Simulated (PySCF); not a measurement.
# A survey of ²⁹Si NMR shifts

- σ from GIAO-PBE0/pcSseg-1
- structure optimised with GFN2-xTB
- code: PySCF 2.14
- no solvent, one averaged value for each set of equivalent atoms, one conformer, no relativistic terms

Shieldings were converted by a linear fit to measured shifts: ²⁹Si: δ = 279.94 − 0.822σ (rms 8.9 ppm, 72 shifts, 25.8 ppm with the 6 outliers that the fit left out vs TMS, solution or neat liquid). A few per cent of atoms miss by over 2 rms, more outside the fitted compound classes.

Give the ²⁹Si shifts of `[SiH3]N[SiH2][Si@H]([SiH3])[SiH2][SiH3]`, `[SiH3]O[Si]1(Cl)O[SiH2][SiH2]O1`, `F[Si@H](C[SiH2][SiH3])P([SiH3])[SiH3]`, `N#C[SiH2][Si@@H]([SiH3])[SiH2][SiH3]`, `N#C[Si](N)(S)C#N`, `F[Si@H]([SiH2]C[SiH3])P([SiH3])[SiH3]`, `CO[Si@@](N)(O)C(=O)N(C)C`, `C[Si@H]1[Si@H](Cl)[SiH2][Si@@H]1Cl`.

Results:


| compound | environment | δ (ppm) |
| --- | --- | --- |
| [SiH3:1][NH:2][SiH2:3][Si@H:4]([SiH3:5])[SiH2:6][SiH3:7] | Si3: silicon bonded to N, Si, 2 H | -41.8 |
| [SiH3:1][NH:2][SiH2:3][Si@H:4]([SiH3:5])[SiH2:6][SiH3:7] | Si1: silicon bonded to N, 3 H | -52.4 |
| [SiH3:1][NH:2][SiH2:3][Si@H:4]([SiH3:5])[SiH2:6][SiH3:7] | Si5: silicon bonded to Si, 3 H | -100.5 |
| [SiH3:1][NH:2][SiH2:3][Si@H:4]([SiH3:5])[SiH2:6][SiH3:7] | Si7: silicon bonded to Si, 3 H | -101.4 |
| [SiH3:1][NH:2][SiH2:3][Si@H:4]([SiH3:5])[SiH2:6][SiH3:7] | Si6: silicon bonded to 2 Si, 2 H | -106.0 |
| [SiH3:1][NH:2][SiH2:3][Si@H:4]([SiH3:5])[SiH2:6][SiH3:7] | Si4: silicon bonded to 3 Si, H | -122.1 |
| [SiH3:1][O:2][Si:3]1([Cl:4])[O:5][SiH2:6][SiH2:7][O:8]1 | Si6/7: silicon bonded to O, Si, 2 H, in a 5-membered ring (×2) | -27.8 |
| [SiH3:1][O:2][Si:3]1([Cl:4])[O:5][SiH2:6][SiH2:7][O:8]1 | Si1: silicon bonded to O, 3 H | -39.6 |
| [SiH3:1][O:2][Si:3]1([Cl:4])[O:5][SiH2:6][SiH2:7][O:8]1 | Si3: silicon bonded to Cl, 3 O, in a 5-membered ring | -56.0 |
| [F:1][Si@H:2]([CH2:3][SiH2:4][SiH3:5])[P:6]([SiH3:7])[SiH3:8] | Si2: silicon bonded to C, F, P, H | 26.6 |
| [F:1][Si@H:2]([CH2:3][SiH2:4][SiH3:5])[P:6]([SiH3:7])[SiH3:8] | Si4: silicon bonded to C, Si, 2 H | -71.7 |
| [F:1][Si@H:2]([CH2:3][SiH2:4][SiH3:5])[P:6]([SiH3:7])[SiH3:8] | Si7/8: silicon bonded to P, 3 H (×2) | -75.7 |
| [F:1][Si@H:2]([CH2:3][SiH2:4][SiH3:5])[P:6]([SiH3:7])[SiH3:8] | Si5: silicon bonded to Si, 3 H | -102.6 |
| [N:1]#[C:2][SiH2:3][Si@@H:4]([SiH3:5])[SiH2:6][SiH3:7] | Si3: silicon bonded to C, Si, 2 H | -86.1 |
| [N:1]#[C:2][SiH2:3][Si@@H:4]([SiH3:5])[SiH2:6][SiH3:7] | Si5: silicon bonded to Si, 3 H | -96.2 |
| [N:1]#[C:2][SiH2:3][Si@@H:4]([SiH3:5])[SiH2:6][SiH3:7] | Si7: silicon bonded to Si, 3 H | -99.7 |
| [N:1]#[C:2][SiH2:3][Si@@H:4]([SiH3:5])[SiH2:6][SiH3:7] | Si6: silicon bonded to 2 Si, 2 H | -115.9 |
| [N:1]#[C:2][SiH2:3][Si@@H:4]([SiH3:5])[SiH2:6][SiH3:7] | Si4: silicon bonded to 3 Si, H | -120.3 |
| N#C[Si](N)(S)C#N | silicon bonded to 2 C, N, S | -58.0 |
| [F:1][Si@H:2]([SiH2:3][CH2:4][SiH3:5])[P:6]([SiH3:7])[SiH3:8] | Si2: silicon bonded to F, P, Si, H | 29.5 |
| [F:1][Si@H:2]([SiH2:3][CH2:4][SiH3:5])[P:6]([SiH3:7])[SiH3:8] | Si5: silicon bonded to C, 3 H | -65.8 |
| [F:1][Si@H:2]([SiH2:3][CH2:4][SiH3:5])[P:6]([SiH3:7])[SiH3:8] | Si3: silicon bonded to C, Si, 2 H | -70.8 |
| [F:1][Si@H:2]([SiH2:3][CH2:4][SiH3:5])[P:6]([SiH3:7])[SiH3:8] | Si7/8: silicon bonded to P, 3 H (×2) | -75.7 |
| CO[Si@@](N)(O)C(=O)N(C)C | silicon bonded to C, N, 2 O | -55.5 |
| [CH3:1][Si@H:2]1[Si@H:3]([Cl:4])[SiH2:5][Si@@H:6]1[Cl:7] | Si3/6: silicon bonded to Cl, 2 Si, H, in a 4-membered ring (×2) | -1.2 |
| [CH3:1][Si@H:2]1[Si@H:3]([Cl:4])[SiH2:5][Si@@H:6]1[Cl:7] | Si2: silicon bonded to C, 2 Si, H, in a 4-membered ring | -26.9 |
| [CH3:1][Si@H:2]1[Si@H:3]([Cl:4])[SiH2:5][Si@@H:6]1[Cl:7] | Si5: silicon bonded to 2 Si, 2 H, in a 4-membered ring | -71.5 |

Time and hardware: 8 timed runs behind this (PBE0/pcSseg-1 NMR shielding; inputs of 10 to 22 atoms) needed 30 s to 2.4 min of wall time each (median 67 s), on one thread of various Arm Neoverse processors. The hosts were shared with other jobs, which can slow a run.
